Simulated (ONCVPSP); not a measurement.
An odd input for ONCVPSP 4.0.1 (Co)

Command:

```bash
oncvpsp.x < Co.dat > Co.out
```

Input:

```
# ATOM AND REFERENCE CONFIGURATION
# atsym  z   nc   nv     iexc    psfile
  Co 27.00    4    4  -106131      upf
#
#   n    l    f
    1    0    2.00
    2    0    2.00
    2    1    6.00
    3    0    2.00
    3    1    6.00
    3    2    7.00
    4    0    1.00
    4    1    1.00
#
# PSEUDOPOTENTIAL AND OPTIMIZATION
# lmax
    3
#
#   l,   rc,      ep,       ncon, nbas, qcut
    0    1.75    0.00    3    5    4.50
    1    1.50    0.00    4    7    8.90
    2    1.65    0.00    3    8   11.00
    3    1.45    0.28    4    7    8.60
#
# LOCAL POTENTIAL
# lloc, lpopt,  rc(5),   dvloc0
    4    3    1.30    3.00
#
# VANDERBILT-KLEINMAN-BYLANDER PROJECTORs
# l, nproj, debl
    0    3    2.60
    1    0    3.70
    2    2    1.50
    3    2    3.50
#
# MODEL CORE CHARGE
# icmod, fcfact, rcfact
    3    4.00    1.65
#
# LOG DERIVATIVE ANALYSIS
# epsh1, epsh2, depsh
   -4.00    5.00    0.02
#
# OUTPUT GRID
# rlmax, drl
    6.00    0.01
#
# TEST CONFIGURATIONS
# ncnf
    4
# nvcnf
#   n    l    f
    4
    3    1    6.00
    3    2    7.00
    4    0    2.00
    4    1    0.00
#
    4
    3    1    6.00
    3    2    7.00
    4    0    1.00
    4    1    0.00
#
    4
    3    1    6.00
    3    2    7.00
    4    0    0.00
    4    1    0.00
#
    4
    3    1    5.00
    3    2    7.00
    4    0    2.00
    4    1    0.00
#
```

Output (end):

```

lschvkbb: ERROR no classical turning point
lschvkbb: ERROR nvkb= 0mch=     1
lschvkbb: ERROR l= 1  e= -2.0016

lschvkbb: ERROR no classical turning point
lschvkbb: ERROR nvkb= 0mch=     1
lschvkbb: ERROR l= 1  e= -1.9649

lschvkbb: ERROR no classical turning point
lschvkbb: ERROR nvkb= 0mch=     1
lschvkbb: ERROR l= 1  e= -1.9374

lschvkbb: ERROR no classical turning point
lschvkbb: ERROR nvkb= 0mch=     1
lschvkbb: ERROR l= 1  e= -1.9168

lschvkbb: ERROR no classical turning point
lschvkbb: ERROR nvkb= 0mch=     1
lschvkbb: ERROR l= 1  e= -1.9013

lschvkbb: ERROR no classical turning point
lschvkbb: ERROR nvkb= 0mch=     1
lschvkbb: ERROR l= 1  e= -1.8897

lschvkbb: ERROR no classical turning point
lschvkbb: ERROR nvkb= 0mch=     1
lschvkbb: ERROR l= 1  e= -1.8810

lschvkbb: ERROR no classical turning point
lschvkbb: ERROR nvkb= 0mch=     1
lschvkbb: ERROR l= 1  e= -1.8745

lschvkbb: ERROR no classical turning point
lschvkbb: ERROR nvkb= 0mch=     1
lschvkbb: ERROR l= 1  e= -1.8696

lschvkbb: ERROR no classical turning point
lschvkbb: ERROR nvkb= 0mch=     1
lschvkbb: ERROR l= 1  e= -1.8659

lschvkbb: ERROR no classical turning point
lschvkbb: ERROR nvkb= 0mch=     1
lschvkbb: ERROR l= 1  e= -1.8632
oncvpsp: lschvkbb ERROR   2   1 100
```

Problem. This input was made by a single change from one that runs to its end. What was changed?

Solution. The change: nproj of l = 1 set to 0. The program stops during the generation: "lschvkbb: ERROR no classical turning point".

Of two timed runs behind this (1 unconverged or failed), the shorter lasted 2.3 s of wall time and the longer 6.9 s, on one thread (processor not recorded).
